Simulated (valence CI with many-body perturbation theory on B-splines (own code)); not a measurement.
## Level structure of Rf³³⁺

Method: relativistic CI+MBPT: three valence electrons over a frozen Dirac-Fock core [Xe] 4f14, radial functions for each j: 9 s, 9 p, 10 d, 8 f, 5 g, 3 h, 1 i, with the one-electron correlation potential Σ1 (screened to all orders), the two-electron term Σ2, the three-electron term Σ3, Breit, model QED; selected single and double excitations, second order for the rest (own B-spline code, finite nucleus).

The last digits are not significant, and no measured levels were compared; by estimate large intervals hold to a few tenths of a per cent, small ones and those within an open d or f shell to about a per cent. Only levels of the ground parity were solved; by the run's estimate the other parity begins above the list, which can be wrong where configurations are misplaced.

Levels 1 to 19 of 19, with energies above the lowest level, (5d3/2^3) J=3/2. "Leading %" is the weight of the configuration and term that name the level; weights of strongly mixed levels are sums over their largest components and can fall short. In the jj column 3d3/2^4 stands for four electrons in 3d with j = 3/2. Lifetimes count E1, E2, E3, M1 and M2 decay at the calculated energies, and are blank where another channel may lead or the interval is too uncertain; long ones can be off by a factor of two.

```tsv
No.	Configuration	Term	J	E (cm⁻¹)	Leading %	g	Lifetime	Leading jj
1	5d3	4F	3/2	0	42	0.741		5d3/2^3 (99 %)
2	5d3	4F	5/2	183300	80	1.061	7.14 μs	5d3/2^2 5d5/2 (99 %)
3	5d3	4P	3/2	195520	38	1.171	9.14 μs	5d3/2^2 5d5/2 (99 %)
4	5d3	2G	7/2	207720	50	1.040	2.24 ms	5d3/2^2 5d5/2 (98 %)
5	5d3	2H	9/2	207880	48	1.034	7660 s	5d3/2^2 5d5/2 (100 %)
6	5d3	4P	1/2	208040	57	1.804	24.0 μs	5d3/2^2 5d5/2 (100 %)
7	5d3	2D	5/2	260350	47	1.227	79.0 μs	5d3/2^2 5d5/2 (98 %)
8	5d3	4F	7/2	387110	69	1.135	4.04 μs	5d3/2 5d5/2^2 (99 %)
9	5d3	4F	9/2	399170	49	1.137	6.90 μs	5d3/2 5d5/2^2 (99 %)
10	5d3	4P	3/2	407890	40	1.111	3.58 μs	5d3/2 5d5/2^2 (100 %)
11	5d3	2P	1/2	414560	57	1.526	5.35 μs	5d3/2 5d5/2^2 (100 %)
12	5d3	4P	5/2	416050	46	1.322	6.43 μs	5d3/2 5d5/2^2 (98 %)
13	5d3	2H	11/2	420830	100	1.088	17.5 μs	5d3/2 5d5/2^2 (100 %)
14	5d3	2D	5/2	438020	45	1.085	11.0 μs	5d3/2 5d5/2^2 (99 %)
15	5d3	2F	7/2	438720	76	1.086	13.7 μs	5d3/2 5d5/2^2 (99 %)
16	5d3	2D	3/2	483380	82	0.868	7.31 μs	5d3/2 5d5/2^2 (98 %)
17	5d3	2G	9/2	602600	48	1.174	3.49 μs	5d5/2^3 (99 %)
18	5d3	2P	3/2	630570	44	1.160	3.34 μs	5d5/2^3 (98 %)
19	5d3	2D	5/2	653940	59	1.176	2.85 μs	5d5/2^3 (98 %)
```

The ionisation energy to 5d2 3F_2 of the next ion comes out as 1074.9 eV (NIST: 1073 ± 5 eV (theoretical)). All 19 levels together are meant to be complete up to 680100 cm⁻¹.

Run time: the run behind this took 58 s (wall time) on one thread of Intel Xeon 6975P-C (Granite Rapids). The host was shared, so the time is rough.
